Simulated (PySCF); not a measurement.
Species: butyl vinyl ether, C6H12O.
Bonds: C1–C2 (double), C2–O3, O3–C4, C4–C5, C5–C6, C6–C7. Hydrogens: H8, H9 on C1; H10 on C2; H11, H12 on C4; H13, H14 on C5; H15, H16 on C6; H17, H18, H19 on C7.

Level: wB97X-D/pcSseg-2 in PySCF, non-relativistic, on one gas-phase PBE0-D3(BJ)/def2-TZVP geometry that isn't relaxed in the solvent. The solvent is an IEF-PCM continuum (cavity from Bondi-type radii × 1.2). Specific hydrogen bonds and non-electrostatic terms are outside this model.

Gas phase at wB97X-D/pcSseg-2: HOMO -8.54 eV, LUMO 2.33 eV, dipole 1.11 D.

Question: What does the continuum do to the energy, the frontier levels and the dipole at wB97X-D/pcSseg-2 in chloroform?

Answer: 
```tsv
solvent	ε	E(solvent) − E(gas) (kcal/mol)	polarisation term (kcal/mol)	distortion of the solute (kcal/mol)	HOMO (eV)	LUMO (eV)	dipole (D)
chloroform	4.711	-2.32	-2.49	0.17	-8.60	2.52	1.32
```

The first energy column is the sum of the next two and covers electrostatics alone.

Question: Which radius a makes the point-dipole formula ΔE = −[(ε − 1)/(2ε + 1)]·μ²/a³ give the value in chloroform, with the gas-phase dipole?

Answer: μ = 0.437 au and |ΔE| = 0.00369 Eh give a = 1.40 Å; the farthest nucleus lies 4.57 Å from the centroid of the nuclei, so such a sphere wouldn't even hold the nuclei. The formula assumes a rigid point dipole at the centre of a sphere.

Conformer computed: `[CH2:1]=[CH:2][O:3][CH2:4][CH2:5][CH2:6][CH3:7]`: C1–C2–O3–C4 0°, C2–O3–C4–C5 180°, O3–C4–C5–C6 179°, C4–C5–C6–C7 180°.

The pairwise dispersion term of wB97X-D wasn't added to the energies; at a given geometry it leaves orbitals and properties as they are.

Two timed runs behind this (wB97X-D/pcSseg-2 NMR shielding; inputs of 19 atoms) needed 3.9 min of wall time each, on 2 threads of Intel Xeon at 2.5 GHz. The hosts were shared with other jobs.
